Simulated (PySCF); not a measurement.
**Db⁶⁰⁺: ionisation energy**

Db⁶⁰⁺ [Kr] 4d9 (2D) → Db⁶¹⁺ [Kr] 4d8 (3F), as a difference of total energies. Calculation: PySCF 2.14, in an uncontracted even-tempered set (17 s from 9.2 bohr⁻², ratio 2.5; 11 p from 12 bohr⁻², ratio 2.5; 8 d from 12 bohr⁻², ratio 2.5; 4 f from 57 bohr⁻², ratio 2.7; 3 g from 86 bohr⁻², ratio 2.7); no relativity, point nucleus. Correlated levels: outer shells: [Ar] 3d10 frozen; virtual orbitals above 40 to 60 times the deepest correlated orbital energy dropped. The calculations carry no spin-orbit coupling.

| method | ionisation energy (eV) |
| --- | --- |
| UHF | 4068.1 |
| MP2 (outer shells) | 4068.6 |
| SCS-MP2 (outer shells) | 4068.5 |
| CCSD (outer shells) | 4068.6 |
| CCSD(T) (outer shells) | 4068.6 |

Spin-orbit coupling is strong in these open shells (close to jj coupling). The scalar numbers leave it out and a first-order estimate fails, so it can dominate the gap to the real levels.

All relativistic terms are absent from these numbers, so their closeness to the reference says little about the methods.

For comparison: 4057 ± 10 eV (theoretical estimate listed by NIST; NIST Atomic Spectra Database, ionization energies).
